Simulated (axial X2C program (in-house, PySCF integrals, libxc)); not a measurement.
# Which molecule has these constants?

Computed with an in-house relativistic program for diatomic molecules, spin-free (one-electron X2C) or two-component (2c: spin–orbit coupling with atomic mean-field Coulomb and Gaunt terms, which also bring small scalar terms), in Dyall basis sets with cores contracted in-house; open shells are unrestricted.

A two-component PBE0 calculation in a Dyall 3-zeta basis gave Re = 2.621 Å, ωe = 216.9 cm⁻¹, De = 1.67 eV, dipole magnitude 2.30 D, Ω = 0.

Question: Which molecule is it?
A. AtF
B. AtBr
C. AtCl

Answer: B. The others have AtCl 2.477 Å and 320.2 cm⁻¹ (Ω = 0); AtF 2.050 Å and 522.4 cm⁻¹ (Ω = 0).

Each entry is the lowest single determinant of a limited PBE0 search at one distance. De goes to single-determinant-based atoms at the same level (for ions the charge split of lowest energy) and is withheld (n/a) where an atom does not fit its ground term or J level. Main or longest-lived isotopes. Some light 2c atoms are not at their ground J level, so De misses part of their lowering (0.04 eV or less). The functionals have no current term, which raises determinants with orbital currents.

Timing: 3 timed runs behind this (inputs of 2 atoms) took 7.8 to 14 s of wall time each, on 1 to 2 threads of various Arm Neoverse and Intel Xeon processors. The hosts were shared, so the times are rough.
